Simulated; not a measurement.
`CCCCN` + `C=CCCCCCC` → `C=CCCCCCCCCCC` + NH₃  (formal exchange of groups at a C–N bond)

Program: an electronic-structure code. Geometries: PBE0-D4/def2-TZVP. ΔE: electronic, gas phase. CCSD(T)/CBS is the MP2 limit (def2-TZVPP, def2-QZVPP) plus CCSD(T) − MP2 in def2-TZVPP, frozen cores. This one scheme is used for every species. DFT in def2-TZVPP. B3LYP here is the variant with VWN-RPA as its local correlation; programs differ in this. One conformer a species, not always the lowest.

| level | ΔE (kcal/mol) |
| --- | --- |
| B3LYP-D4 | -6.6 |
| B2PLYP | -4.7 |
| PBE | -3.9 |
| PBE0 | -4.2 |
| HF/def2-TZVPP | -0.8 |
| MP2/def2-TZVPP | -9.1 |
| CCSD/def2-TZVPP | -7.0 |
| CCSD/CBS(def2) | -7.3 |

Q: What does CCSD(T)/CBS give? (An estimate is asked.)

A: The calculation gave: -8.3 kcal/mol. The listed levels differ from it by 1.7, 3.6, 4.4, 4.1, 7.5, -0.8, 1.3, 1.0 kcal/mol.

Largest T1 diagnostic among the species: 0.009.

The D4 term adds −4.4 kcal/mol with B3LYP and −3.0 kcal/mol with PBE0; it sums over pairs of atoms, weighted by their polarisabilities, and B3LYP, whose exchange is more repulsive, gets the larger term. In def2-TZVPP, CCSD(T) changes the Hartree–Fock value by −7.2 kcal/mol (the triples alone add −1.0 kcal/mol) and MP2 changes it by −8.3 kcal/mol.

CCSD(T)/CBS has its own doubt, a few kJ/mol and more with outer-core shells, so smaller differences from it don't rank the levels.

Wall-clock times of runs on species here (4 to 36 atoms): PBE0-D4/def2-TZVPP single point (4 runs), 0.46 to 4.1 s each on 2 to 11 threads, plus one NVIDIA H100 GPU for 2 of the runs; CCSD(T)/def2-TZVPP single point (4 runs), 1.6 s to 4.2 min each on 2 to 11 threads, plus one NVIDIA H100 GPU for 2 of the runs. They ran on AMD EPYC 7R13 or Intel Xeon 6975P-C. The hosts and some GPUs were shared, so the times are rough. The program was a development build.
